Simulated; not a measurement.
`CO[Si]([SiH3])(Cl)Cl` + `C/C(F)=C/N` → `C/C([SiH3])=C\N` + `CO[Si](F)(Cl)Cl`  (formal exchange of groups at the Si–Si bond)

Program: an electronic-structure code. Geometries: PBE0-D4/def2-TZVP. ΔE: electronic, gas phase. CCSD(T)/CBS is the MP2 limit (def2-TZVPP, def2-QZVPP) plus CCSD(T) − MP2 in def2-TZVPP, frozen cores. Double bonds are as drawn, so ΔE can hold a change between cis and trans. Functionals use def2-TZVPP. B3LYP here is the variant with VWN-RPA as its local correlation; programs differ in this. Each species was taken in one conformer, which may not be the lowest.

```tsv
level	ΔE (eV)	difference from CCSD(T)/CBS
PBE-D4	-1.93	0.35
PBE0-D4	-2.05	0.23
ωB97X-V	-2.13	0.15
ωB97M-V	-2.24	0.04
PBE	-1.92	0.36
r2SCAN	-2.17	0.11
PBE0	-2.05	0.23
B3LYP	-2.11	0.17
HF/def2-TZVPP	-2.32	-0.04
CCSD/def2-TZVPP	-2.28	0.00
CCSD(T)/def2-TZVPP	-2.26	0.02
HF/def2-QZVPP	-2.35	-0.07
MP2/def2-QZVPP	-2.46	-0.18
SCS-MP2/def2-QZVPP	-2.40	-0.12
MP2/CBS(def2)	-2.46	-0.18
CCSD/CBS(def2)	-2.29	-0.01
CCSD(T)/CBS	-2.28	0
```

Largest T1 diagnostic among the species: 0.012.

From PBE to PBE0 (25 % exact exchange), in def2-TZVPP and without D4, ΔE moves by −0.13 eV.

CCSD(T)/CBS has its own doubt, a few kJ/mol and more with outer-core shells, so smaller differences from it don't rank the levels.

Wall-clock times of runs on species here (9 to 14 atoms): PBE-D4/def2-TZVPP single point (4 runs), 1.5 to 15 s each on 2 to 4 threads; PBE0-D4/def2-TZVP vibrational analysis, 1.7 min on 4 threads. They ran on Arm Neoverse V2 or Intel Xeon Platinum 8259CL (where recorded). Some hosts were shared, so the times are rough. The program was a development build.
